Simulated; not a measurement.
Calculated with an electronic-structure code (gas phase, PBE0-D4/def2-TZVP geometries, no zero-point term in ΔE). CCSD(T)/CBS is the MP2 limit (def2-TZVPP, def2-QZVPP) plus CCSD(T) − MP2 in def2-TZVPP, frozen cores. This one scheme is used for every species. DFT in def2-TZVPP. HSE06 is defined as in plane-wave codes. Each species was taken in one conformer, which may not be the lowest.

`CC[SiH](F)[SiH3]` + `CO[SiH2]S` → `CO[SiH2]S[SiH3]` + `CC[SiH2]F`  (cleavage of the Si–Si bond)

| level | ΔE (kJ/mol) | difference from CCSD(T)/CBS |
| --- | --- | --- |
| BHLYP-D4 | -78.4 | -1.9 |
| CAM-B3LYP-D4 | -72.3 | 4.2 |
| PBE | -59.3 | 17.2 |
| HSE06 | -65.0 | 11.5 |
| LC-ωPBE | -67.9 | 8.6 |
| MP2/def2-SVP | -78.1 | -1.6 |
| CCSD(T)/def2-SVP | -69.0 | 7.5 |
| HF/def2-TZVPP | -78.0 | -1.5 |
| MP2/def2-QZVPP | -87.1 | -10.6 |
| MP2/CBS(def2) | -88.3 | -11.8 |
| CCSD(T)/CBS | -76.5 | 0 |

(1) What do rigid-rotor, harmonic-oscillator terms from PBE0-D4/def2-TZVP frequencies (298.15 K, 1 bar) make of the CCSD(T)/CBS value? (Best estimate.)

Largest T1 diagnostic among the species: 0.012.

Answers

(1) The calculation gave: ΔZPE = +5.0 kJ/mol, ΔH = -73.6 kJ/mol, ΔS = -16 J/(mol·K), ΔG = -68.9 kJ/mol. Modes under 50 cm⁻¹ make the entropy rough.

Leaving LDA and LC-ωPBE aside and taking each functional with its dispersion term where it has one, the values, not all of them listed here, spread over 15.3 kJ/mol, from BHLYP-D4 to PBE-D4. LDA lies −3.1 kJ/mol from PBE without D4. At CCSD(T), def2-SVP lies +7.5 kJ/mol from the extrapolated value and def2-TZVPP +3.1 kJ/mol.

CCSD(T)/CBS has its own doubt, a few kJ/mol and more with outer-core shells, so smaller differences from it don't rank the levels.

Wall times of runs on species here (10 to 14 atoms): LC-wPBE/def2-TZVPP single point (2 runs), 2.7 to 3.4 s each on 2 threads; PBE0-D4/def2-TZVP vibrational analysis (4 runs), 42 s to 4.4 min each on 2 to 4 threads, plus one NVIDIA H100 GPU for 2 of the runs. They ran on AMD EPYC 7R13 or Intel Xeon Platinum 8175M (where recorded). Some hosts and some GPUs were shared, so the times are rough. The program was a development build.
